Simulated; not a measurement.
Reactions of `[SiH3]OB1N[SiH2]1`.

Gas-phase electronic energies from the program, PBE0-D4/def2-TZVP geometries. CCSD(T)/CBS is the MP2 limit (def2-TZVPP, def2-QZVPP) plus CCSD(T) − MP2 in def2-TZVPP, frozen cores. This one scheme is used for every species. Elements past krypton have def2 core potentials. For I, Sc, Te outer-core shells are correlated without core-valence functions, which leaves a few kJ/mol of doubt a bond. Scalar relativity is left out up to krypton. One conformer a species, not always the lowest.

Question: Order these by ΔE at CCSD(T)/CBS, lowest first. (Best estimate.)
A. `[SiH3]OB1N[SiH2]1` + `O[Si](F)(Cl)Cl` → `FB1N[SiH2]1` + `O[Si](Cl)(Cl)O[SiH3]`
B. `[SiH3]OB1N[SiH2]1` + `BN[SiH2]C` → `BN([SiH3])[SiH2]C` + `OB1N[SiH2]1`
C. `[SiH3]OB1N[SiH2]1` + `CC(F)I` → `CB1N[SiH2]1` + `FC(I)O[SiH3]`
D. `[SiH3]OB1N[SiH2]1` + `C[SiH2][TeH]` → `C[SiH2][Te][SiH3]` + `OB1N[SiH2]1`
E. `[SiH3]OB1N[SiH2]1` + `[OH][Sc]([Cl])[Cl]` → `[SiH3][O][Sc]([Cl])[Cl]` + `OB1N[SiH2]1`
F. `[SiH3]OB1N[SiH2]1` + CH₃OH → `B1N[SiH2]1` + `OCO[SiH3]`
G. `[SiH3]OB1N[SiH2]1` + `FC[SiH](F)Cl` → `FCB1N[SiH2]1` + `F[SiH](Cl)O[SiH3]`

Answer: G (-38.0 kJ/mol), E (-12.8 kJ/mol), A (+9.5 kJ/mol), D (+31.2 kJ/mol), B (+54.3 kJ/mol), C (+129.5 kJ/mol), F (+163.0 kJ/mol).

Largest T1 diagnostic: 0.015, for `[OH][Sc]([Cl])[Cl]`.

Wall-clock times of runs on species here: PBE0-D4/def2-TZVP vibrational analysis (16 runs), 22 s to 3.8 min each. They ran on 2 to 4 threads of various AMD EPYC and Arm Neoverse processors (where recorded), plus one NVIDIA H100 GPU for one of the runs. Some shared hosts and GPUs; development build.
